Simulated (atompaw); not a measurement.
# Ne: PAW (atompaw) pseudisation with PBEsol, scalar-relativistic reference atom.

- Element: neon (Ne)
- Generator: atompaw 4.2.0.5
- Type: PAW
- Functional: PBEsol
- Relativity: scalar-relativistic
- Frozen core: [He]
- Valence charge: 8
- Reference configuration: 2s2 2p6
- Partial waves: 2s (bound); 2s channel at -1.3 Ry; 2p (bound); 2p channel at 0.55 Ry; 3d channel at 0.25 Ry; 3d channel at 2.4 Ry
- Local potential: bessel scheme, radius 0.95 bohr
- Core correction: smooth core density matched at 1.25 bohr
- Augmentation charge: sinc compensation charge, radius 1.20 bohr; PAW radius 1.35 bohr; waves and projectors: bloechl

(1) Is a potential produced?

Results:

(1) No. atompaw 4.2.0.5 stopped with "atompaw: terminating projector 1000": the iteration for the Blöchl projector did not settle.

Timing: the atompaw run behind this lasted 4 s of wall time on one thread (processor not recorded).
